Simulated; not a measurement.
Trial structure: SiCl2(OH)2, start shape: tetrahedral.

```xyz
7

Si     0.1081     0.0000     0.3841
Cl     0.1081     0.0000     2.6041
Cl     2.2012     0.0000    -0.3559
O     -0.7615     1.5063    -0.2308
H     -0.4472     1.8410    -1.0853
O     -0.7615    -1.5063    -0.2308
H     -0.4472    -1.8410    -1.0853
```
Charge 0, spin multiplicity 1.

Problem. What does the optimisation end at, by B3LYP (VWN5)-D3(BJ)/def2-TZVP, restricted?

Solution. After 12 energy evaluations the energy has fallen by 39.9 kcal/mol and the intended bonds are there, in a shape that is tetrahedral. The end point (Cs): first-order saddle, 214i cm⁻¹. The lowest imaginary mode moves mainly H7, H5. The symmetry of the start probably held the run here.
Pushed off the saddle, the structure relaxes by a further 1.36 kcal/mol and now the bonds are those of the previous point, in a shape that is tetrahedral (now against before: another conformation, H–O–Si–O torsions 52/169° against 98°). The end point (C1): minimum.

Final geometry:
```xyz
7

Si     0.1217    -0.0396     0.2469
Cl     0.0530     0.1335     2.2754
Cl     2.0936     0.0022    -0.3327
O     -0.6749     1.1654    -0.5005
H     -0.2850     2.0438    -0.5148
O     -0.5842    -1.4494    -0.1231
H     -0.7241    -1.6600    -1.0511
```

Bonds are judged by distance (1.2 times the sum of covalent radii, 1.32 for bridging hydrogen, 1.5 where pieces are held stiffly; atoms across a flat four-ring of two O, N, S or halogen bridges, and doubly bridged s-block atoms, are not joined).
